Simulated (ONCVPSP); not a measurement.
# Pseudopotential generation for Am: ONCV, PBE, scalar-relativistic.

ONCVPSP 4.0.1 was run on this input:

```
# ATOM AND REFERENCE CONFIGURATION
# atsym  z   nc   nv     iexc    psfile
  Am 95.00   14    2        4      upf
#
#   n    l    f
    1    0    2.00
    2    0    2.00
    2    1    6.00
    3    0    2.00
    3    1    6.00
    3    2   10.00
    4    0    2.00
    4    1    6.00
    4    2   10.00
    4    3   14.00
    5    0    2.00
    5    1    6.00
    5    2   10.00
    5    3    7.00
    6    0    2.00
    6    1    6.00
#
# PSEUDOPOTENTIAL AND OPTIMIZATION
# lmax
    3
#
#   l,   rc,      ep,       ncon, nbas, qcut
    0    1.80    0.00    3    8    7.20
    1    1.80    0.00    5    9    5.10
    2    1.40    0.35    4    8    6.60
    3    1.95    0.03    4    8    6.60
#
# LOCAL POTENTIAL
# lloc, lpopt,  rc(5),   dvloc0
    4    3    0.95    6.00
#
# VANDERBILT-KLEINMAN-BYLANDER PROJECTORs
# l, nproj, debl
    0    1    1.50
    1    2    2.30
    2    3    3.10
    3    1    1.60
#
# MODEL CORE CHARGE
# icmod, fcfact, rcfact
    1    0.30    0.00
#
# LOG DERIVATIVE ANALYSIS
# epsh1, epsh2, depsh
   -4.00    5.00    0.02
#
# OUTPUT GRID
# rlmax, drl
    6.00    0.01
#
# TEST CONFIGURATIONS
# ncnf
    4
# nvcnf
#   n    l    f
    3
    6    0    2.00
    6    1    6.00
    7    0    2.00
#
    3
    6    0    2.00
    6    1    6.00
    7    0    1.00
#
    3
    6    0    2.00
    6    1    6.00
    7    0    1.50
#
    4
    6    0    2.00
    6    1    6.00
    6    2    1.00
    7    0    1.00
#
```

Command:

```bash
oncvpsp.x < Am.dat > Am.out
```

The program printed (shortened: citation, most of the input echo, consistency checks and plot data are left out):

```
ONCVPSP  (Optimized Norm-Conservinng Vanderbilt PSeudopotential)
scalar-relativistic version 4.0.1

#   n    l    f        energy (Ha)
    1    0    2.00    -4.6184704E+03
    2    0    2.00    -8.7461855E+02
    2    1    6.00    -7.1740550E+02
    3    0    2.00    -2.2343631E+02
    3    1    6.00    -1.8017026E+02
    3    2   10.00    -1.4468958E+02
    4    0    2.00    -5.8336763E+01
    4    1    6.00    -4.4235102E+01
    4    2   10.00    -3.0749928E+01
    4    3   14.00    -1.6689402E+01
    5    0    2.00    -1.3473826E+01
    5    1    6.00    -9.0493377E+00
    5    2   10.00    -4.5815092E+00
    5    3    7.00    -5.8997713E-01
    6    0    2.00    -2.3700752E+00
    6    1    6.00    -1.3404506E+00

Reference configufation results
  iterations    26
  all-electron total energy (Ha)   -3.03897511D+04

Begin loop to  construct optimized pseudo wave functions
and semi-local pseudopoentials for all angular momenta

Calculating optimized projector #   1

 for l=   0

    Fraction of norm inside rc  0.838590
    Optimizing pswf for qcut=   7.20 a_B^-1,  ecut=  25.92 Ha
    Residual kinetic energy error=  4.33D-07 Ha
 ERROR pspot:  first pseudo wave function has node,          program will stop
 ERROR pspot: try changing psp parameters for this l
```

The run stopped because the optimised pseudo-wave of the first projector has a node, so the radial equation cannot be inverted for a potential.

The run took about 0.24 s on one core of a shared server CPU.
